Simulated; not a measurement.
Results of a calculation; reference values are marked as such.
Isoelectronic series with 31 electrons, all held in the configuration [Ar] 3d10 4s2 4p1, which need not be the ground one along the series. Code: a radial shooting solver on a logarithmic mesh with Libxc functionals. Model: scalar-relativistic Kohn-Sham, SCAN, spin-unpolarised, spherical densities, finite nucleus; meta-GGA in the generalised Kohn-Sham scheme; Fermi nuclear charge, rms radius of each element as measured or else 0.836 A^(1/3) + 0.57 fm. Total energies (hartree) and orbital eigenvalues (eV):

| ion | E (hartree) | 4p | 4s |
|---|---|---|---|
| Po53+ | -20021.5837 | -3098.353 | -3369.602 |
| Rn55+ | -21156.6837 | -3319.803 | -3616.959 |
| Th59+ | -23549.0822 | -3787.266 | -4144.042 |
| U61+ | -24808.6603 | -4033.455 | -4424.434 |
| Pu63+ | -26112.5950 | -4288.069 | -4716.615 |
| Cm65+ | -27463.0880 | -4551.200 | -5021.126 |
| Cf67+ | -28860.5856 | -4822.957 | -5338.242 |
| Fm69+ | -30307.4252 | -5103.438 | -5668.559 |
| No71+ | -31806.0710 | -5392.750 | -6012.719 |
| Rf73+ | -33358.0447 | -5691.008 | -6371.226 |
| Sg75+ | -34966.8710 | -5998.321 | -6744.961 |
| Hs77+ | -36635.1448 | -6314.812 | -7134.673 |
| Ds79+ | -38363.7103 | -6640.626 | -7540.807 |

Estimate the row of Ra57+.

Answer. E (hartree) -22332.2145; 4p -3549.412; 4s -3875.008.

Timing: 14 timed runs behind this needed 0.09 to 0.1 s of wall time each (median 0.1 s), on one thread (processor not recorded).
